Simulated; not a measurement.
Results of a calculation; reference values are marked as such.
Rf4+, 100 electrons, occupied as [Rn] 5f14 (the NIST ground configuration).

Level of theory: non-relativistic Kohn-Sham, revTPSS, spin-polarised, spherical densities, point nucleus; meta-GGA in the generalised Kohn-Sham scheme; relativity is left out, which matters for an element this heavy (a radial shooting solver on a logarithmic mesh with Libxc functionals).

Energy parts (eV):
part                       energy
total                  -934333.91
kinetic                 934168.51
electron-nucleus      -2213559.55
Hartree                 359457.79
exchange-correlation    -14400.66

Orbitals (lengths in bohr, moments of r in powers of bohr):
orbital  occ.  eigenvalue (eV)       <r^4>      <r^2>
1s          2        -129681.5   1.997e-07  0.0002817
2s          2        -23080.79  0.00003063   0.004287
2p          6        -22416.60  0.00001887   0.003139
3s          2        -6078.386   0.0009481    0.02535
3p          6        -5746.219   0.0008127    0.02300
3d         10        -5129.821   0.0005051    0.01719
4s          2        -1658.618     0.01672     0.1090
4p          6        -1498.631     0.01677     0.1081
4d         10        -1199.886     0.01633     0.1041
4f         14        -780.7443     0.01410    0.09132
5s          2        -398.3690      0.2615     0.4336
5p          6        -331.5993      0.3037     0.4632
5d         10        -212.3223      0.4413     0.5447
5f         14         -67.2494       1.504     0.9088
6s          2         -86.0232       6.408      2.128
6p          6         -66.5724       9.646      2.582
6d          0         -37.4538       29.40      4.384
7s          0         -29.8355       139.9      10.11

The highest occupied level is 6p at -66.572 eV. The density falls to 0.001 e/bohr^3 at r = 3.13 bohr. For comparison, the ionisation energy in NIST's Atomic Spectra Database is 64 eV (theoretical). In exact Kohn-Sham theory the highest level is minus the ionisation energy, but local and semilocal functionals leave it too shallow, through self-interaction and a potential that decays too fast; potentials with the right tail come closer. The electron density at the nucleus is 8.155e+05 e/bohr^3. Virial ratio -V/T = 2.00018. Summed over all electrons, <r^2> = 45.14 bohr^2, which gives a Langevin (diamagnetic) susceptibility term of -35.8 x 10^-6 cm^3/mol.

Time and hardware: the calculation behind this needed 0.32 s of wall time on one thread (processor not recorded).
